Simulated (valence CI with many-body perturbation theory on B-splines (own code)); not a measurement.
The numbers below are computed, except where a source is named.
# No XXXVIII: what the settings do

Level of theory: relativistic CI+MBPT: five valence electrons over a frozen Dirac-Fock core [Kr] 4d10 4f14, radial functions for each j: 6 s, 6 p, 5 d, 3 f, 1 g, with the one-electron correlation potential Σ1, the two-electron term Σ2, the three-electron term Σ3, Breit, model QED; selected CI, second order for the rest, scaled by the run's own slope (own B-spline code, finite nucleus).

No measured spectrum was set against this ion. As an estimate, large intervals hold to a few tenths of a per cent, small ones and those within an open d or f shell to about a per cent. The list stops below the first excitations out of the core.

The reference run has the lowest level (5s^2 5p1/2^2 5p3/2) J=3/2 and an ionisation energy of 1339.08 eV. Its largest variational space holds 10000 state functions.

Levels are named by their leading jj configuration (3d3/2^4 stands for four electrons in 3d with j = 3/2), which in mixed levels can hold well under half, so a name can repeat and another be missing.

Changed runs:
A. QED terms on → off; box radius (bohr) 3.9297 → 1.91
B. three-electron term on → off; box radius (bohr) 3.9297 → 1.91
C. QED terms on → off
D. correlating orbitals by l 3 3 3 2 1 → 0 0 0 0 0 (bad on purpose)

Excitation energies of the reference run in cm⁻¹, and shifts in cm⁻¹:

```csv
Level,Reference,A,B,C,D
(5s^2 5p1/2 5p3/2^2) J=3/2,1095240,-262,-378,-274,-614
(5s^2 5p1/2^2 5d3/2) J=3/2,1100310,+2498,-87,+2485,+443
(5s^2 5p1/2 5p3/2^2) J=5/2,1126750,-257,-203,-268,-137
(5s^2 5p1/2 5p3/2^2) J=1/2,1168380,-258,-50,-269,+209
(5s^2 5p1/2^2 5d5/2) J=5/2,1340710,+2090,-192,+2074,+584
(5s 5p1/2^2 5p3/2^2) J=5/2,1815120,+8993,-473,+8982,-445
(5s 5p1/2^2 5p3/2^2) J=1/2,1904570,+8934,-175,+8923,+232
(5s 5p1/2^2 5p3/2^2) J=3/2,1912170,+8757,-196,+8748,+71
Ionisation energy (eV),1339.08,+0.21,+0.22,+0.20,-0.18
```

Time and hardware: 5 timed runs behind this took 63 to 92 s of wall time each (median 83 s), on one thread of Intel Xeon Platinum 8259CL (Skylake/Cascade Lake). The hosts were shared with other jobs.
